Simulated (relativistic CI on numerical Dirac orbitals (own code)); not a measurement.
# Radial parameters of Lv97+

Calculated at this level of theory: Dirac-Coulomb-Breit CI, KLI orbitals optimised for each configuration, QED by a radiative potential, unscaled Slater integrals (own radial code, finite nucleus).

Slater integrals F^k, G^k are unscaled and averaged over j, outside the closed core [Ne]; ζ comes from projecting the Hamiltonian with its Breit term on Σ l·s of the shell.

- 3s²3p⁶3d: ζ(3d) = 1.9793e+06 cm⁻¹; <r>(3d) = 0.09591, <r^2>(3d) = 0.01065 (bohr units).
- 3s²3p⁵3d²: ζ(3p) = 1.9257e+07, F^2(3d,3d) = 1.0627e+06, F^4(3d,3d) = 686470, F^2(3p,3d) = 932490, G^1(3p,3d) = 993880, G^3(3p,3d) = 657640, ζ(3d) = 1.9722e+06 cm⁻¹; <r>(3p) = 0.1024, <r^2>(3p) = 0.01241, <r>(3d) = 0.09594, <r^2>(3d) = 0.01066 (bohr units).
- 3s3p⁶3d²: F^2(3d,3d) = 1.0628e+06, F^4(3d,3d) = 686480, G^2(3s,3d) = 868870, ζ(3d) = 1.9796e+06 cm⁻¹; <r>(3s) = 0.09605, <r^2>(3s) = 0.01073, <r>(3d) = 0.09594, <r^2>(3d) = 0.01066 (bohr units).

(1) Give the Racah parameters of the d shell in 3s²3p⁵3d².

Averages of the first 10 configurations, taken without configuration mixing, which lowers the lowest level and can move excited configurations by several eV; other configurations of the list can lie among them:

| Configuration | Parity | States | Average energy above the lowest level (eV) |
| --- | --- | --- | --- |
| 3s²3p⁶3d | even | 10 | 370.2 |
| 3s²3p⁵3d² | odd | 270 | 2421.1 |
| 3s3p⁶3d² | even | 90 | 5239.9 |
| 3s²3p⁶4s | even | 2 | 5516.0 |
| 3s²3p⁶4p | odd | 6 | 6611.7 |
| 3s²3p⁶4d | even | 10 | 7440.6 |
| 3s²3p⁵3d4s | odd | 120 | 7552.1 |
| 3s²3p⁶4f | odd | 14 | 7770.4 |
| 3s²3p⁵3d4p | even | 360 | 8648.5 |
| 3p⁶3d³ | even | 120 | 10131.9 |

Results:

(1) B = F²/49 − 5F⁴/441 = 13905 cm⁻¹ and C = 35F⁴/441 = 54482 cm⁻¹.

Timing: the calculation behind this took 0.97 s (wall time) on one thread of Arm Neoverse N1. The host was shared with other jobs, which can slow a run.
